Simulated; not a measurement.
Ideal-gas functions of ClH$_{3}$NOSTa (`[NH2][Ta]([OH])(=[S])[Cl]`) at 500 K and 1 bar, from a frequency run at PBE0-D4/def2-TZVP.

Molar mass 281.5 g/mol, point group C1 (symmetry number 1), electronic degeneracy 1, moments of inertia 226.835, 321.331, 374.846 u Å². Harmonic wavenumbers (cm⁻¹, unscaled): 126, 137, 175, 179, 196, 332, 352, 394, 497, 512, 539, 609, 699, 729, 1540, 3568, 3671, 3926.

Use S(trans) = R[1.5 ln M + 2.5 ln T − 1.1517]; rotational temperatures θ = 24.2544 K / I; S(rot) = R[ln(√π/σ · √(T³/θAθBθC)) + 1.5]; for each mode x = 1.438777 ν̃/T, S = R[x/(eˣ − 1) − ln(1 − e⁻ˣ)] and H = RT x/(eˣ − 1); 1 cm⁻¹ = 0.0119627 kJ/mol; R = 8.31446 J/(mol·K).

Task: By hand: the entropy, in J/(mol·K).

Result: Translation 189.9. Rotation: θ = 0.1069, 0.0755, 0.0647 K, giving 126.2. Vibration, mode by mode: 16.80, 16.11, 14.11, 13.92, 13.19, 9.00, 8.55, 7.70, 6.01, 5.81, 5.45, 4.64, 3.78, 3.53, 0.54, 0.00, 0.00, 0.00, in all 129.1. Electronic 0.0. Sum 445.2 J/(mol·K).

Task: By hand: H − E and G − E in kJ/mol, counted from the electronic energy.

Result: Zero-point energy ½ × 18181 × 0.0119627 = 108.7; thermal vibration 33.1; translation, rotation and pV give 4 RT = 16.6. H − E = 158.4 kJ/mol, and G − E = 158.4 − 500 × 445.2/1000 = -64.2 kJ/mol.

Vibration gives 29 % of the entropy, 32.9 J/(mol·K) of it from the modes under 150 cm⁻¹: soft modes count most, and the harmonic formula is weakest for them. The sum counts one conformer and one mirror image; others add a mixing term.

Wall-clock times of runs on this molecule (8 atoms): PBE0-D4/def2-TZVP relaxation, 27 s; PBE0-D4/def2-TZVP vibrational analysis, 1.8 min. They ran on 4 threads of Arm Neoverse V2. The hosts were shared with other jobs. The program was a development build.
